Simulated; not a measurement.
Reactions of CH4AlNSe (`[AlH2][N]=C[SeH]`).

Gas-phase electronic energies from the program, PBE0-D4/def2-TZVP geometries. CCSD(T)/CBS is the MP2 limit (def2-TZVPP, def2-QZVPP) plus CCSD(T) − MP2 in def2-TZVPP, frozen cores. This one scheme is used for every species. Double bonds are as drawn, so ΔE can hold a change between cis and trans. For Ge, Se outer-core shells are correlated without core-valence functions, which leaves a few kJ/mol of doubt a bond. Scalar relativity is left out up to krypton. One conformer a species, not always the lowest.

Order these by ΔE at CCSD(T)/CBS, lowest first. (An estimate is asked.)
A. `[AlH2]/[N]=C\[SeH]` + `C=CCl` → `C=C(Cl)[SeH]` + `C=[N][AlH2]`
B. `[AlH2]/[N]=C\[SeH]` + `[AlH2][NH][SiH3]` → `[SiH3][NH][AlH][SeH]` + `C=[N][AlH2]`
C. `[AlH2]/[N]=C\[SeH]` + `CC#N` → `N#CC[SeH]` + `C=[N][AlH2]`
D. `[AlH2]/[N]=C\[SeH]` + `C=N` → `C=[N][AlH2]` + `N=C[SeH]`
E. `[AlH2]/[N]=C\[SeH]` + `C[Si](O)(F)F` → `C[Si](F)(F)[O][AlH2]` + `N=C[SeH]`
F. `[AlH2]/[N]=C\[SeH]` + `OPO` → `OP(O)[SeH]` + `C=[N][AlH2]`
G. `[AlH2]/[N]=C\[SeH]` + `C1N[SiH2]1` → `[AlH2][N]1C[SiH2]1` + `N=C[SeH]`
H. `[AlH2]/[N]=C\[SeH]` + `C[B](C)[GeH3]` → `C[B]([AlH2])[GeH3]` + `C/N=C/[SeH]`

B (-135.2 kJ/mol), E (-68.4 kJ/mol), F (-35.4 kJ/mol), G (-19.3 kJ/mol), D (+18.8 kJ/mol), A (+37.8 kJ/mol), C (+58.0 kJ/mol), H (+192.0 kJ/mol).

Largest T1 diagnostic: 0.015, for `C=[N][AlH2]`.

Wall times of runs on species here (5 to 13 atoms): PBE0-D4/def2-TZVPP single point (19 runs), 0.55 to 4.7 s each; PBE0-D4/def2-TZVP vibrational analysis (15 runs), 11 s to 3 min each. They ran on 2 to 4 threads of various AMD EPYC, Arm Neoverse and Intel Xeon processors (where recorded). Some hosts were shared, and the program was a development build.
